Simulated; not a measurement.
Program: an electronic-structure code. Geometries: PBE0-D4/def2-TZVP. ΔE: electronic, gas phase. CCSD(T)/CBS adds triple-zeta CCSD(T) − MP2 to the extrapolated MP2 energy (def2 sets, frozen cores). This one scheme is used for every species. DFT in def2-TZVPP. B3LYP here is the variant with VWN-RPA as its local correlation; programs differ in this. One conformer a species, not always the lowest.

Consider the ligand exchange at the Si–N bond: `CN[SiH](F)OC` + CH₃SH → `CO[SiH](F)SC` + CH₃NH₂.

`CN[SiH](F)OC`:

Z-matrix (Å, degrees):
```
C
N 1 1.446
H 1 1.096 2 112.8
H 1 1.093 2 109.6 3 119.6
H 1 1.094 2 111.4 3 -122.1
Si 2 1.685 1 125.5 3 -103.3
H 2 1.007 1 114.9 3 65.8
O 6 1.627 2 106.4 1 -162.1
F 6 1.605 2 114.9 1 79.8
H 6 1.479 2 109.9 1 -37.1
C 8 1.411 6 125.3 2 -162.4
H 11 1.094 8 111.6 6 47.9
H 11 1.091 8 108.1 6 167.5
H 11 1.095 8 111.0 6 -73.6
```

CH₃SH:

Z-matrix (Å, degrees):
```
C
S 1 1.806
H 1 1.089 2 111.5
H 1 1.089 2 111.5 3 -123.8
H 1 1.090 2 106.2 3 118.1
H 2 1.342 1 97.1 3 61.9
```

`CO[SiH](F)SC`:

Z-matrix (Å, degrees):
```
C
O 1 1.414
H 1 1.093 2 110.4
H 1 1.094 2 111.6 3 121.3
H 1 1.090 2 108.0 3 -119.0
Si 2 1.617 1 127.4 3 -79.3
S 6 2.113 2 109.4 1 -54.4
F 6 1.600 2 111.6 1 64.8
H 6 1.474 2 107.4 1 -179.1
C 7 1.820 6 99.1 2 168.7
H 10 1.089 7 106.5 6 179.6
H 10 1.088 7 110.8 6 -61.6
H 10 1.090 7 111.2 6 61.3
```

CH₃NH₂:

Z-matrix (Å, degrees):
```
C
N 1 1.453
H 1 1.092 2 109.4
H 1 1.100 2 115.4 3 -121.6
H 1 1.092 2 109.4 3 116.8
H 2 1.012 1 110.6 3 62.6
H 2 1.012 1 110.6 3 -179.3
```

| level | ΔE (kJ/mol) |
| --- | --- |
| r2SCAN-D4 | 5.3 |
| B3LYP-D4 | 9.1 |
| ωB97X-V | 9.3 |
| ωB97M-V | 10.0 |
| PBE | 1.5 |
| B3LYP | 13.0 |
| HF/def2-QZVPP | 22.3 |
| CCSD/CBS(def2) | 11.3 |

(1) What does CCSD(T)/CBS give? (Best estimate.)

Largest T1 diagnostic among the species: 0.011.

Results:

(1) Computed: +8.2 kJ/mol. The listed levels differ from it by -2.9, 0.9, 1.1, 1.8, -6.7, 4.8, 14.1, 3.1 kJ/mol.

In def2-TZVPP, CCSD(T) changes the Hartree–Fock value by −9.9 kJ/mol (the triples alone add −3.1 kJ/mol) and MP2 changes it by −12.9 kJ/mol. From PBE to PBE0 (25 % exact exchange), in def2-TZVPP and without D4, ΔE moves by +3.8 kJ/mol. The D4 term adds −3.9 kJ/mol with B3LYP and −2.1 kJ/mol with PBE0; it sums over pairs of atoms, weighted by their polarisabilities, and B3LYP, whose exchange is more repulsive, gets the larger term.

CCSD(T)/CBS has its own doubt, a few kJ/mol and more with outer-core shells, so smaller differences from it don't rank the levels.

Wall times of runs on species here (6 to 14 atoms): PBE0-D4/def2-TZVPP single point (4 runs), 0.35 to 5 s each on 2 to 4 threads, plus one NVIDIA H100 GPU for 2 of the runs; B97M-V/def2-TZVPP single point (3 runs), 0.9 to 8 s each on 2 to 4 threads, plus one NVIDIA H100 GPU for one of the runs; CCSD(T)/def2-TZVPP single point (4 runs), 1.4 to 15 s each on 2 to 4 threads, plus one NVIDIA H100 GPU for 2 of the runs; PBE0-D4/def2-TZVP vibrational analysis (3 runs), 7.5 to 93 s each on 2 to 4 threads, plus one NVIDIA H100 GPU for one of the runs. They ran on AMD EPYC 7R13 or Intel Xeon 6975P-C (where recorded). Some hosts and some GPUs were shared with other jobs. The program was a development build.
